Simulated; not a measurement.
Reactions of `[CH3][AlH][C]1(O)BC1`.

Isolated molecules relaxed with PBE0-D4/def2-TZVP; ΔE leaves out vibrations. CCSD(T)/CBS is the MP2 limit (def2-TZVPP, def2-QZVPP) plus CCSD(T) − MP2 in def2-TZVPP, frozen cores. This one scheme is used for every species, atoms too. Open shells (•) are unrestricted, without spin–orbit coupling. Spin–orbit coupling would lower the free atoms: a little for Al, B, C, O. Each species was taken in one conformer, which may not be the lowest.

```json
{"reaction": "`[CH3][AlH][C]1(O)BC1` + `C[SiH2]O[SiH2]F` → `[CH3][AlH][O][SiH2]C` + `OC1([SiH2]F)BC1`", "CCSD(T)/CBS(def2) (eV)": "-0.30"}
{"reaction": "`[CH3][AlH][C]1(O)BC1` + `[SiH3]N[SiH3]` → `[CH3][AlH][N]([SiH3])[SiH3]` + `OC1BC1`", "CCSD(T)/CBS(def2) (eV)": "-0.97"}
{"reaction": "`[CH3][AlH][C]1(O)BC1` + CH₃OH → `COC1(O)BC1` + `[CH3][AlH2]`", "CCSD(T)/CBS(def2) (eV)": "0.60"}
{"reaction": "`[CH3][AlH][C]1(O)BC1` + `NBO` → `[CH3][AlH][O]BN` + `OC1BC1`", "CCSD(T)/CBS(def2) (eV)": "-1.32"}
{"reaction": "`[CH3][AlH][C]1(O)BC1` → Al• + B• + 3 C• + 8 H• + O•", "CCSD(T)/CBS(def2) (eV)": "53.28"}
{"reaction": "`[CH3][AlH][C]1(O)BC1` + `CBN` → `CB[NH][AlH][CH3]` + `OC1BC1`", "CCSD(T)/CBS(def2) (eV)": "-0.66"}
{"reaction": "`[CH3][AlH][C]1(O)BC1` + `BO` → `B[O][AlH][CH3]` + `OC1BC1`", "CCSD(T)/CBS(def2) (eV)": "-1.30"}
{"reaction": "`[CH3][AlH][C]1(O)BC1` → `C=C([BH][AlH2])OC`", "CCSD(T)/CBS(def2) (eV)": "?"}
{"reaction": "`[CH3][AlH][C]1(O)BC1` + HCl → `[CH3][AlH][Cl]` + `OC1BC1`", "CCSD(T)/CBS(def2) (eV)": "?"}
{"reaction": "`[CH3][AlH][C]1(O)BC1` + `F[SiH3]` → `[CH3][AlH2]` + `OC1([SiH2]F)BC1`", "CCSD(T)/CBS(def2) (eV)": "?"}
```

Fill in the missing values. (Best estimate.)

Computed: `[CH3][AlH][C]1(O)BC1` → `C=C([BH][AlH2])OC`: +0.50 eV; `[CH3][AlH][C]1(O)BC1` + HCl → `[CH3][AlH][Cl]` + `OC1BC1`: -1.61 eV; `[CH3][AlH][C]1(O)BC1` + `F[SiH3]` → `[CH3][AlH2]` + `OC1([SiH2]F)BC1`: +0.08 eV.

Largest T1 diagnostic: 0.018, for Al•.

Wall times of runs on species here (2 to 15 atoms): PBE0-D4/def2-TZVPP single point (20 runs), 0.2 to 6 s each on 2 to 4 threads, plus one NVIDIA H100 GPU for one of the runs; PBE0-D4/def2-TZVP vibrational analysis (13 runs), 1.5 s to 4.7 min each on 2 to 4 threads. They ran on various AMD EPYC, Arm Neoverse and Intel Xeon processors (where recorded). Some hosts and some GPUs were shared, so the times are rough. The program was a development build.
